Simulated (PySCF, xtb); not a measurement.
Dissociation curve of LiCl, singlet.

Methods: UMP2 = MP2 on UHF/aug-cc-pVDZ, 5 core orbitals frozen in PySCF; GFN1-xTB (xtb); UKS-BLYP = unrestricted BLYP/aug-cc-pVDZ (PySCF).

Energies are in mEh, each relative to the lowest point of its own curve near equilibrium.

```tsv
R / Å	UMP2	GFN1-xTB	UKS-BLYP
1.49	118.5	119.2	115.4
1.60	63.7	53.2	62.8
1.71	30.3	[?]	30.7
1.83	10.4	3.9	11.2
1.88	5.7	1.2	6.4
1.96	1.4	0.0	1.8
2.01	0.2	[?]	0.5
2.07	0.0	2.3	0.0
2.15	[?]	5.7	[?]
2.23	3.7	9.9	3.3
2.32	7.6	15.3	7.0
2.51	17.9	[?]	17.2
2.73	31.6	[?]	30.6
3.02	49.7	61.2	48.1
3.33	67.6	79.7	64.8
3.65	83.8	96.5	79.5
4.06	101.2	114.7	94.4
4.46	115.1	128.8	104.8
4.95	128.8	141.5	113.0
5.49	—	—	118.8
6.03	—	—	122.6
6.98	—	—	126.7
7.99	—	—	129.4
```

Question: Some entries are withheld; supply them.

Answer: 
- 1.71, GFN1-xTB: 19.6
- 2.01, GFN1-xTB: 0.6
- 2.15, UMP2: 1.3
- 2.15, UKS-BLYP: 1.0
- 2.51, GFN1-xTB: 27.6
- 2.73, GFN1-xTB: 42.3

A dash means that the run gave no value there, or that the column was ended at a point which the program doubted or which failed a test of continuity chosen for this set; such a test can also cut sound points.

The unrestricted determinant behind UMP2 is spin-contaminated at 5.49 to 7.99 Å (<S²> up to 1.0, against 0.00 for a pure singlet). The unrestricted determinant behind UKS-BLYP is spin-contaminated at 4.46 to 7.99 Å (<S²> up to 0.5, against 0.00 for a pure singlet). At the longest distance UKS-BLYP leaves fractional charges on the fragments, a sign of delocalisation error or of the restricted form.
